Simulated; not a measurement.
Consider the substitution at a C–F bond: `FC[O][ZnH]` + NH₃ → `NC[O][ZnH]` + H–F.

Gas-phase electronic energies from the program, PBE0-D4/def2-TZVP geometries. CCSD(T)/CBS adds triple-zeta CCSD(T) − MP2 to the extrapolated MP2 energy (def2 sets, frozen cores). This one scheme is used for every species. Functionals use def2-TZVPP. B3LYP here is the variant with VWN-RPA as its local correlation; programs differ in this. Scalar relativity is left out up to krypton. Each species was taken in one conformer, which may not be the lowest.

`FC[O][ZnH]`:

```xyz
7

F     0.041   -0.116    1.313
C     0.952    0.208    0.262
O     0.300    0.160   -0.909
Zn   -1.449   -0.284   -0.735
H     1.324    1.210    0.508
H     1.752   -0.540    0.340
H    -2.920   -0.639   -0.779
```

NH₃:

Cartesian coordinates in Å:
```
N -0.247 -0.127 0.050
H -0.029 0.565 0.757
H 0.519 -0.789 0.036
H -0.244 0.351 -0.843
```

`NC[O][ZnH]`:

Cartesian coordinates in Å:
```
N 0.004 -1.158 0.493
C -0.903 -0.045 0.498
O -0.516 1.103 -0.199
Zn 1.017 1.271 -1.082
H 0.156 -1.552 -0.426
H 0.885 -0.964 0.948
H -1.079 0.225 1.547
H -1.855 -0.401 0.085
H 2.292 1.520 -1.863
```

H–F:

Cartesian coordinates in Å:
```
F 0.334 0.071 0.309
H -0.334 -0.071 -0.309
```

| level | ΔE (kJ/mol) | difference from CCSD(T)/CBS |
| --- | --- | --- |
| r2SCAN-D4 | 28.0 | 10.0 |
| B3LYP-D4 | 25.1 | 7.1 |
| ωB97X-V | 28.8 | 10.8 |
| PBE | 22.8 | 4.8 |
| HF/def2-TZVPP | 44.5 | 26.5 |
| SCS-MP2/def2-TZVPP | 21.1 | 3.1 |
| CCSD(T)/def2-TZVPP | 22.1 | 4.1 |
| MP2/def2-QZVPP | 11.2 | -6.8 |
| MP2/CBS(def2) | 9.7 | -8.3 |
| CCSD/CBS(def2) | 20.3 | 2.3 |
| CCSD(T)/CBS | 18.0 | 0 |

Largest T1 diagnostic among the species: 0.016.

The D4 term adds −5.4 kJ/mol with B3LYP and −2.9 kJ/mol with PBE0; it sums over pairs of atoms, weighted by their polarisabilities, and B3LYP, whose exchange is more repulsive, gets the larger term. In def2-TZVPP, CCSD(T) changes the Hartree–Fock value by −22.4 kJ/mol (the triples alone add −2.2 kJ/mol) and MP2 changes it by −30.7 kJ/mol.

CCSD(T)/CBS has its own doubt, a few kJ/mol, so smaller differences from it don't rank the levels.

Wall-clock times of runs on species here (2 to 9 atoms): CCSD(T)/def2-TZVPP single point (2 runs), 0.25 to 1.6 s each on 2 threads; PBE0-D4/def2-TZVPP single point (4 runs), 0.15 to 2.8 s each on 2 to 4 threads; r2SCAN-D4/def2-TZVPP single point (4 runs), 0.5 to 4.5 s each on 2 to 4 threads; wB97X-V/def2-TZVPP single point (4 runs), 0.4 to 7.5 s each on 2 to 4 threads; CCSD(T)/def2-QZVPP single point (2 runs), 0.75 to 10 s each on 2 threads; PBE0-D4/def2-TZVP relaxation (4 runs), 0.76 to 61 s each on 2 to 4 threads. They ran on AMD EPYC 7R13 or Arm Neoverse V1 (where recorded). Some hosts were shared, so the times are rough. The program was a development build.
